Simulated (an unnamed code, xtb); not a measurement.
C4H7NSSi: 6 structures ranked

6 gas-phase structures of C4H7NSSi, from a drawn sample of its isomers (lower ones may exist). Each was relaxed with GFN2-xTB:

A. `[SiH3]c1[nH]ccc1S`, a singlet
B. `[SiH3]c1ccn(S)c1`, a singlet
C. `[SiH3]c1cccn1S`, a singlet
D. `[SiH3]n1ccc(S)c1`, a singlet
E. `[SiH3]c1c[nH]cc1S`, a singlet
F. `[SiH3]c1cc(S)c[nH]1`, a singlet

Q: Make a reasoned guess at their ranking by r2SCAN-D4/def2-SVP single-point energy.

A: Calculated order at r2SCAN-D4/def2-SVP: D (0.0), A (4.7), E (4.8), F (5.7), C (18.5), B (20.1) kcal/mol. Less than 1 kcal/mol parts A and E; E and F, so the order within those pairs means little.

Energies above the lowest of each column, in kcal/mol; the last columns are at B3LYP-D3(BJ)/def2-SVP geometries:

| structure | GFN2-xTB | HF/STO-3G | r2SCAN-D4/def2-SVP | B3LYP-D3(BJ)/def2-SVP | CCSD(T)/def2-SVP + ΔMP2/def2-TZVPP |
| --- | --- | --- | --- | --- | --- |
| D | 0.0 | 0.0 | 0.0 | 0.0 | 0.0 |
| A | 19.5 | 14.9 | 4.7 | 5.1 | 8.5 |
| E | 20.6 | 15.2 | 4.8 | 5.0 | 8.0 |
| F | 20.1 | 13.8 | 5.7 | 6.9 | 9.6 |
| C | 25.5 | 20.4 | 18.5 | 19.0 | 21.6 |
| B | 27.5 | 20.2 | 20.1 | 20.4 | 22.1 |

Every level run on D puts it lowest or level with the lowest. CCSD(T)/def2-SVP + ΔMP2/def2-TZVPP orders those it was run on as D (0.0), E (8.0), A (8.5), F (9.6), C (21.6), B (22.1) kcal/mol. Less than 1 kcal/mol parts E and A; C and B, so the order within those pairs means little. Flexible structures stand in one conformer each, not always the lowest. ΔMP2 is the change of the MP2 energy from the smaller to the larger basis.

Over these structures GFN2-xTB departs from r2SCAN-D4/def2-SVP by 5.1 kcal/mol on average once a common shift is removed. The r2SCAN-D4/def2-SVP energy: about 1.7 s on a shared host (unnamed code).

Hardware for the timed runs behind this: 2 threads of Intel Xeon 6975P-C (Granite Rapids). The machines were shared with other jobs. The unnamed code was a development build.
